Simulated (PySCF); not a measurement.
## Substituent chemical shifts

Parent skeleton `[F:1][CH2:2][CH:3]=[CH:4][SiH2:5][CH2:6][SiH3:7]`; one hydrogen on atom 6 is replaced by X. Hydrogens on one atom are averaged.

Calculated, not measured (PySCF 2.14.0 with density-fitted response routines): shieldings: GIAO PBE0/pcSseg-1, GFN2-xTB geometry. No relativistic terms, isolated molecule, one averaged value for each set of equivalent atoms, single conformer.

Scale: $^{19}$F (σref 170.95) vs CFCl3; $^{13}$C (σref 186.93), $^{29}$Si (σref 349.16), $^{1}$H (σref 31.72) vs TMS (reference shieldings calculated alike).

Parent (X = H): F1 -260.3, C2 87.8, C3 153.1, C4 125.1, Si5 -50.0, C6 -15.8, Si7 -75.0, H(C2) 5.35, H(C3) 6.10 ppm. Effects are Δδ = δ(X) − δ(H), positive for deshielding.

Q: Give Δδ (ppm) for X = CH2Cl, OSiH3, CN, CHF2, COCH3, CH2SiH3, NHCH3, propynyl, CHO.

A: 
```tsv
X	SMILES	F1	C2	C3	C4	Si5	C6	Si7	H(C2)	H(C3)
CH2Cl	FC/C=C\[SiH2][C@H]([SiH3])CCl	-4.2	+2.2	-0.7	+1.3	-0.3	+30.8	+2.8	+0.15	+0.41
OSiH3	FC/C=C/[SiH2][C@H]([SiH3])O[SiH3]	+14.7	+1.9	+4.5	+4.5	+7.3	+71.4	+0.1	+0.03	+0.74
CN	N#C[C@H]([SiH3])[SiH2]/C=C\CF	+3.7	+2.5	+0.8	+1.5	+5.0	+10.3	+8.2	+0.24	+0.63
CHF2	FC/C=C\[SiH2][C@H]([SiH3])C(F)F	+4.8	+2.1	+0.7	+1.9	+0.2	+34.3	-6.2	+0.21	+0.60
COCH3	CC(=O)[C@@H]([SiH3])[SiH2]/C=C\CF	+7.2	+1.8	-0.8	+4.2	+4.3	+45.7	+5.4	+0.19	+0.52
CH2SiH3	FC/C=C\[SiH2][C@H]([SiH3])C[SiH3]	+9.6	-0.1	+6.9	-1.0	-9.9	+16.9	+13.6	-0.04	+1.09
NHCH3	CN[C@H]([SiH3])[SiH2]/C=C\CF	+10.1	-1.1	+7.1	+3.1	-4.3	+51.8	-11.2	+0.07	+1.18
propynyl	CC#C[C@@H]([SiH3])[SiH2]/C=C/CF	+16.7	+2.2	+2.7	+7.6	+12.1	+14.0	+8.4	-0.13	+0.65
CHO	O=C[C@@H]([SiH3])[SiH2]/C=C\CF	-4.0	+2.3	-3.2	+2.6	-3.3	+47.2	+3.2	+0.17	+0.37
```

Q: Which position responds most, and to which substituents?

A: C6: from +10.3 ppm with CN to +71.4 ppm with OSiH3.

Unscaled 19F shifts against computed CFCl3 carry errors that often reach 10 to 50 ppm.

Timing: 10 timed runs behind this (PBE0/pcSseg-1 NMR shielding; inputs of 18 to 24 atoms) needed 68 s to 2.5 min of wall time each (median 1.8 min), on one thread of Arm Neoverse N1. The hosts were shared with other jobs, which can slow a run.
